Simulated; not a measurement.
## Molecular dynamics of C$_{2}$H$_{2}$ClIOSi

Input file:

```yaml
crystal:
  periodic: [false, false, false]
  atoms:
    - { symbol: Cl, position_ang: [-2.168155, -1.376382, -0.481745] }
    - { symbol: C, position_ang: [-0.66282, -0.6329, -0.117974] }
    - { symbol: C, position_ang: [-0.072199, 0.413925, -0.780523] }
    - { symbol: I, position_ang: [-0.815189, 1.587423, -2.372646] }
    - { symbol: O, position_ang: [1.086842, 0.811568, -0.150465] }
    - { symbol: Si, position_ang: [0.460585, -0.451496, 1.38667] }
    - { symbol: H, position_ang: [1.451762, -1.600929, 1.422729] }
    - { symbol: H, position_ang: [0.811274, 1.191691, 1.038154] }
basis:
  gaussian: { orbitals: def2-SVP }
hamiltonian:
  xc: revpbe
  dispersion: d4
md:
  timestep: 0.5
  n_steps: 200
  ensemble: nve
  temperature: 300.0
  initial_velocities: maxwell_boltzmann
  seed: 5772
```

Command:

```bash
$ dft run input.yaml --threads 2 --pin off --max-ram 3072MiB --backend cpu --events-out ev --progress --plain --runs-dir out
```

It starts at the highest image of a converged band, a first-order saddle point between two minima.

Output, in part (step lines, the closing report, with atoms numbered from 0):

```
md step     0: t =     0.00 fs  T =   300.0 K  F+E_penalty+E_count = -32638.71135889 eV  E_kin = 0.232668 eV  conserved = -32638.47869089 eV  (31 SCF iters)
[... lines left out ...]
Total energy: -32639.81526926 eV, -1199.4910870838 hartree
Atom 0 at    -2.151172    -1.244197    -0.563685 Å, force    -1.214497    -0.972940     0.033443 eV/Å
Atom 1 at    -0.755161    -0.469233    -0.039950 Å, force     0.486496    -0.716959     0.848779 eV/Å
Atom 2 at    -0.186275     0.570556    -0.701805 Å, force     2.326656     0.457868     1.111320 eV/Å
Atom 3 at    -0.814771     1.523722    -2.344884 Å, force    -0.983504     0.942049    -1.834977 eV/Å
Atom 4 at     0.982449     1.022179    -0.242614 Å, force    -0.286055    -1.436316     1.697875 eV/Å
Atom 5 at     0.584549    -0.558700     1.289056 Å, force     0.837712     1.836939    -0.686959 eV/Å
Atom 6 at     1.890579    -1.429477     1.541987 Å, force    -1.078677     0.313782    -0.529841 eV/Å
Atom 7 at     0.385270     0.218821     2.620086 Å, force    -0.088131    -0.424423    -0.639639 eV/Å
Dipole moment:     0.080972    -0.340764     0.418457 e Å
```

The steps, from the saved trajectory:

| time (fs) | T (K) | potential energy less start (eV) | conserved less start (meV/atom) |
| --- | --- | --- | --- |
| 0.0 | 300 | 0.000 | 0.00 |
| 3.0 | 257 | 0.034 | 0.02 |
| 6.0 | 192 | 0.084 | 0.02 |
| 9.0 | 139 | 0.125 | 0.03 |
| 12.0 | 153 | 0.114 | 0.05 |
| 15.0 | 353 | -0.040 | 0.06 |
| 18.0 | 824 | -0.406 | 0.05 |
| 21.0 | 1545 | -0.966 | -0.04 |
| 24.0 | 2058 | -1.365 | -0.19 |
| 27.0 | 1859 | -1.210 | -0.10 |
| 30.0 | 1417 | -0.866 | -0.01 |
| 33.0 | 1232 | -0.722 | 0.01 |
| 36.0 | 1427 | -0.874 | -0.03 |
| 39.0 | 1714 | -1.098 | -0.09 |
| 42.0 | 1728 | -1.109 | -0.11 |
| 45.0 | 1463 | -0.902 | 0.00 |
| 48.0 | 1374 | -0.833 | -0.02 |
| 51.0 | 1442 | -0.886 | -0.07 |
| 54.0 | 1502 | -0.933 | 0.00 |
| 57.0 | 1755 | -1.130 | -0.17 |
| 60.0 | 1686 | -1.075 | -0.07 |
| 63.0 | 1647 | -1.045 | -0.02 |
| 66.0 | 1915 | -1.253 | -0.13 |
| 69.0 | 1922 | -1.259 | -0.13 |
| 72.0 | 1726 | -1.106 | 0.05 |
| 75.0 | 1859 | -1.211 | -0.22 |
| 78.0 | 1460 | -0.900 | -0.02 |
| 81.0 | 1160 | -0.667 | 0.00 |
| 84.0 | 1095 | -0.618 | -0.15 |
| 87.0 | 777 | -0.369 | 0.12 |
| 90.0 | 1187 | -0.689 | -0.17 |
| 93.0 | 1434 | -0.880 | -0.10 |
| 96.0 | 1435 | -0.881 | 0.00 |
| 99.0 | 1661 | -1.056 | -0.10 |

The run went to its last step. The conserved energy stayed within 0.22 meV per atom of its start (net change -0.17 meV per atom), so the integration is sound. The system heated up, since it started high on the potential surface and ran downhill. A run of 0.1 ps of so small a system gives no equilibrium averages. The orbitals stay closed-shell, which can raise the energy where a bond breaks towards radicals; this wasn't checked here.

The step under study would form O5–H8 and break Si6–H8. These pairs go: O5–H8 1.28 → 3.03 Å, Si6–H8 1.72 → 1.55 Å. In the last frame they stand as before the step (other bonds may differ from the relaxed reactants and products). It ends as one piece, C2H2ClIOSi. Pairs count as bonded within 1.25 times the sum of covalent radii (0.12 Å more for H–H).

Last frame:

```xyz
8
Properties=species:S:1:pos:R:3
Cl -2.151 -1.244 -0.564
C -0.755 -0.469 -0.040
C -0.186 0.571 -0.702
I -0.815 1.524 -2.345
O 0.982 1.022 -0.243
Si 0.585 -0.559 1.289
H 1.891 -1.429 1.542
H 0.385 0.219 2.620
```

The run took 15 min on 2 threads of Arm Neoverse N1 (shared host), peak memory 0.17 GiB.
